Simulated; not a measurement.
Species: At LX. Configuration: [Ar] 3d8. Method: scalar-relativistic Kohn-Sham, PBE, spin-polarised, spherical densities, finite nucleus; open shells are filled with parallel spins first (spin-orbit coupling, left out, can overturn this in heavy ions); Fermi nuclear charge, rms radius 5.5391 fm; computed with a radial shooting solver on a logarithmic mesh with Libxc functionals.

Unscreened Slater integrals over Kohn-Sham orbitals (hartree). They are taken over the spin-up orbitals.

\begin{tabular}{lr}
integral & value \\ \hline
F0(3d,3d) & 6.2091 \\
F2(3d,3d) & 3.1974 \\
F4(3d,3d) & 2.0654 \\
F0(3d,3p) & 5.7862 \\
F2(3d,3p) & 2.7806 \\
G1(3d,3p) & 2.9908 \\
G3(3d,3p) & 1.9950 \\
F0(3d,3s) & 5.8059 \\
G2(3d,3s) & 2.3871 \\
F0(3p,3p) & 5.5442 \\
F2(3p,3p) & 2.7688 \\
F0(3p,3s) & 5.5508 \\
G1(3p,3s) & 3.6232 \\
F0(3s,3s) & 5.5694 \\
\end{tabular}

Derived for the open shells (J is the average intra-shell exchange parameter used in DFT+U). 3d: Racah B = F2/49 - 5 F4/441 = 0.04184 hartree, C = 35 F4/441 = 0.1639 hartree, C/B = 3.92, F4/F2 = 0.646, J = (F2 + F4)/14 = 0.3759 hartree.

Timing: the calculation behind this took 0.18 s of wall time on one thread (processor not recorded).
